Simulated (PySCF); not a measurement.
CH11NSi3.
Geometry (PBE0-D3(BJ)/def2-SVP, Å), atoms numbered from 1 in this order:
```xyz
16
CH11NSi3 angstrom
N     -2.880   -0.352   -0.559
Si    -1.386    0.013    0.252
Si     0.327   -1.125   -0.880
C      1.925   -1.139    0.129
Si     2.631    0.565    0.496
H     -3.104   -1.322   -0.752
H     -3.719    0.157   -0.303
H     -1.307   -0.365    1.710
H     -1.193    1.496    0.198
H      0.574   -0.486   -2.211
H     -0.128   -2.532   -1.138
H      1.729   -1.650    1.088
H      2.683   -1.736   -0.406
H      3.903    0.468    1.276
H      2.907    1.301   -0.776
H      1.647    1.363    1.293
```

Method: PySCF, TDDFT wB97X-D/def2-SVPD, vertical, gas phase, core orbitals frozen in the response.

Ground-to-excited transition dipoles (e·a0, same axes as the geometry; the sign carries no meaning), for the states with f of 0.002 or more among the lowest 6:

```tsv
state	E (hartree)	μx	μy	μz
S1	0.2206	-0.006	-0.185	0.092
S2	0.2534	-0.023	0.269	0.280
S3	0.2561	0.104	-0.019	-0.378
S4	0.2703	0.034	-0.043	-0.252
S5	0.2826	0.474	-0.294	-0.482
S6	0.2854	-0.379	-0.092	0.235
```

Problem. What oscillator strength does each state have?

Solution. f = (2/3) ΔE |μ|² with ΔE in hartree (27.2114 eV).

```tsv
state	|μ|² (au)	|μ| (D)	f
S1	0.043	0.53	0.006
S2	0.151	0.99	0.026
S3	0.154	1.00	0.026
S4	0.067	0.66	0.012
S5	0.544	1.88	0.103
S6	0.207	1.16	0.039
```

Problem. Which bond between heavy atoms lies closest to the direction of the S5 transition dipole?

Solution. Si2–Si3, at 12° from it; next C4–Si5 at 76°.

Problem. What angle do the transition dipoles of S3 and S5 make?

Solution. |cos θ| = |μa·μb| / (|μa| |μb|) = 0.82, so θ ≈ 35° (taken between 0 and 90°, since the signs are arbitrary).

Problem. How is the summed strength of these states shared among x, y and z?

Solution. (2/3) Σ ΔE μα² gives 0.072 for x, 0.036 for y and 0.105 for z, 0.212 in all.

Problem. What peak molar absorption coefficient would the strongest computed level give as a lone Gaussian band 0.4 eV wide at half height?

Solution. ε(max) = 2.175×10⁸ f / FWHM, with the width in cm⁻¹. S5: 2.175×10⁸ × 0.1026 / 3226 ≈ 6900 L mol⁻¹ cm⁻¹.

One conformer stands for the species.

Timing: the TDDFT wB97X-D/def2-SVPD run behind this (16 atoms in its input) took 37 s of wall time on one thread (processor not recorded).
